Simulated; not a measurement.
The numbers below are computed, except where a source is named.
The zinc ion Zn22+, 8 electrons, occupied as [He] 2s2 2p4 (the NIST ground configuration).

Level of theory: Dirac Kohn-Sham, revPBE, spin-unpolarised, spherical densities, finite nucleus; open shells fill j = l - 1/2 first; Fermi nuclear charge, rms radius 3.9283 fm (a radial shooting solver on a logarithmic mesh with Libxc functionals).

Energy parts (hartree):
part                       energy
total                 -1428.70206
kinetic                1461.38669
electron-nucleus      -3046.78842
Hartree                 196.60767
exchange-correlation    -39.90801

Orbitals (lengths in bohr, moments of r in powers of bohr; <r^-3> diverges for s and p1/2):
orbital  occ.  eigenvalue (hartree)       <r^4>      <r>  <r^-3>  small-component weight
1s1/2       2             -392.2754  0.00002943  0.05019       -                1.18e-02
2s1/2       2             -79.52242    0.005113   0.2166       -                2.45e-03
2p1/2       2             -75.43592    0.003431   0.1858       -                2.42e-03
2p3/2       2             -74.45669    0.003614   0.1888   851.4                2.38e-03

The highest occupied level is 2p3/2 at -2026.1 eV. Summed over all electrons, <r^2> = 0.2873 bohr^2, which gives a Langevin (diamagnetic) susceptibility term of -0.228 x 10^-6 cm^3/mol. For comparison, the ionisation energy in NIST's Atomic Spectra Database is 2085 eV (semi-empirical). In exact Kohn-Sham theory the highest level is minus the ionisation energy, but local and semilocal functionals leave it too shallow, through self-interaction and a potential that decays too fast; potentials with the right tail come closer. The density falls to 0.001 e/bohr^3 at r = 0.73 bohr.

Beside tabulated values, note that spin-unpolarised runs miss the spin-polarisation part of the exchange energy of open shells.

Time and hardware: the run behind this took 0.03 s of wall time on one thread (processor not recorded).
